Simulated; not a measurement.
Results of a calculation; reference values are marked as such.
Ionisation ladder of antimony, from Sb XXIII to Sb XLIV. Each ion is in the ground configuration listed by NIST, and IE = E(next ion) - E(this ion). Level of theory: scalar-relativistic Kohn-Sham, PBE, spin-unpolarised, spherical densities, point nucleus (a radial shooting solver on a logarithmic mesh with Libxc functionals).

species     configuration  E (hartree)  IE, Delta-SCF (eV)  <r> HOMO (bohr)  IE, NIST (eV)       kind  error (eV)
Sb XXIII    [Ar] 3d10 4s1  -6266.31832              696.39            0.685          693.3  semi-emp.        +3.1
Sb XXIV         [Ar] 3d10  -6240.72640              1219.2            0.296           1214     theory        +5.2
Sb XXV           [Ar] 3d9  -6195.91989              1294.0            0.292           1285     theory        +9.0
Sb XXVI          [Ar] 3d8  -6148.36725              1370.3            0.288           1360     theory       +10.3
Sb XXVII         [Ar] 3d7  -6098.01086              1448.1            0.284           1441     theory        +7.1
Sb XXVIII        [Ar] 3d6  -6044.79393              1527.5            0.280           1518     theory        +9.5
Sb XXIX          [Ar] 3d5  -5988.66048              1608.3            0.277           1606     theory        +2.3
Sb XXX           [Ar] 3d4  -5929.55541              1690.7            0.273           1698     theory        -7.3
Sb XXXI          [Ar] 3d3  -5867.42463              1774.4            0.270           1781     theory        -6.6
Sb XXXII         [Ar] 3d2  -5802.21510              1859.6            0.267           1869     theory        -9.4
Sb XXXIII        [Ar] 3d1  -5733.87507              1946.2            0.264           1954     theory        -7.8
Sb XXXIV             [Ar]  -5662.35423              2213.6            0.294           2190     theory       +23.6
Sb XXXV      [Ne] 3s2 3p5  -5581.00555              2292.2            0.291           2266     theory       +26.2
Sb XXXVI     [Ne] 3s2 3p4  -5496.76903              2371.4            0.289           2349     theory       +22.4
Sb XXXVII    [Ne] 3s2 3p3  -5409.62311              2451.0            0.287           2428     theory       +23.0
Sb XXXVIII   [Ne] 3s2 3p2  -5319.54969              2531.0            0.285           2567     theory       -36.0
Sb XXXIX     [Ne] 3s2 3p1  -5226.53563              2611.2            0.283           2654     theory       -42.8
Sb XL            [Ne] 3s2  -5130.57480              2827.6            0.291           2815     theory       +12.6
Sb XLI           [Ne] 3s1  -5026.66060              2904.5            0.289         2900.0  semi-emp.        +4.5
Sb XLII              [Ne]  -4919.92393              6808.0            0.105           6714     theory       +94.0
Sb XLIII     [He] 2s2 2p5  -4669.73381              7031.3            0.104           6929     theory      +102.3
Sb XLIV      [He] 2s2 2p4  -4411.33666              7256.7            0.103           7167     theory       +89.7

Reference values: NIST Atomic Spectra Database (exp. = measured, semi-emp. = semi-empirical, theory = theoretical value adopted there). The ionisation energy per charge of the ion left behind rises most, in proportion, at Sb XLII ([Ne]), from 70.840 to 162.10 eV. Spin polarisation and multiplet splitting are left out, so open shells lie too high by an amount that depends on their filling. Spin-orbit splitting is averaged out at the scalar-relativistic level.

Beside tabulated values, note that spin-unpolarised runs miss the spin-polarisation part of the exchange energy of open shells.

Time and hardware: 23 timed runs behind this needed 0.04 to 0.09 s of wall time each (median 0.06 s), on one thread (processor not recorded).
